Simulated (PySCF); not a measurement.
Compound: Cu(NH3)(SMe), CH6CuNS (singlet state).
Structure used (PBE0-D3(BJ)/def2-SVP), in Å, numbered top down from 1:
```xyz
10
CH6CuNS angstrom
Cu     0.3140   -0.7355    0.3670
N      0.3378   -0.7800    2.3293
H     -0.5971   -0.6924    2.7308
H      0.9025   -0.0287    2.7291
H      0.7267   -1.6566    2.6811
S      0.3143   -0.7646   -1.7698
C     -0.3607    0.8828   -2.1807
H     -1.3867    1.0232   -1.8068
H     -0.3920    0.9718   -3.2773
H      0.2658    1.7034   -1.7985
```

Theory: TDDFT PBE0/def2-SVPD, vertical, gas phase, core orbitals frozen in the response in PySCF.

Ground-to-excited transition dipoles (e·a0, same axes as the geometry; the sign carries no meaning), for the states with f of 0.002 or more among the lowest 10:

| state | E (hartree) | μx | μy | μz |
| --- | --- | --- | --- | --- |
| S1 | 0.1159 | 0.248 | 0.101 | -0.001 |
| S3 | 0.1500 | 0.001 | 0.007 | 0.733 |
| S4 | 0.1708 | 0.093 | -0.207 | 0.798 |
| S5 | 0.1788 | -0.508 | -0.209 | 0.005 |
| S6 | 0.1819 | -0.062 | 0.155 | -0.038 |
| S9 | 0.1852 | -0.218 | 0.538 | 0.151 |
| S10 | 0.1966 | 0.493 | 0.200 | 0.002 |

Task: Work out the oscillator strengths.

Result: f = (2/3) ΔE |μ|² with ΔE in hartree (27.2114 eV).

```json
{"state": "S1", "|μ|² (au)": "0.072", "|μ| (D)": "0.68", "f": "0.006"}
{"state": "S3", "|μ|² (au)": "0.537", "|μ| (D)": "1.86", "f": "0.054"}
{"state": "S4", "|μ|² (au)": "0.688", "|μ| (D)": "2.11", "f": "0.078"}
{"state": "S5", "|μ|² (au)": "0.302", "|μ| (D)": "1.40", "f": "0.036"}
{"state": "S6", "|μ|² (au)": "0.029", "|μ| (D)": "0.44", "f": "0.004"}
{"state": "S9", "|μ|² (au)": "0.360", "|μ| (D)": "1.53", "f": "0.044"}
{"state": "S10", "|μ|² (au)": "0.283", "|μ| (D)": "1.35", "f": "0.037"}
```

Task: What angle do the transition dipoles of S9 and S10 make?

Result: |cos θ| = |μa·μb| / (|μa| |μb|) = 0.00, so θ ≈ 90° (taken between 0 and 90°, since the signs are arbitrary).

Task: What peak molar absorption coefficient would the strongest computed level give as a lone Gaussian band 0.5 eV wide at half height?

Result: ε(max) = 2.175×10⁸ f / FWHM, with the width in cm⁻¹. S4: 2.175×10⁸ × 0.0784 / 4033 ≈ 4200 L mol⁻¹ cm⁻¹.

Time and hardware: the TDDFT PBE0/def2-SVPD run behind this (10 atoms in its input) took 59 s of wall time on one thread of Intel Xeon at 2.5 GHz, with a peak memory of 0.81 GiB. The host was shared with other jobs.
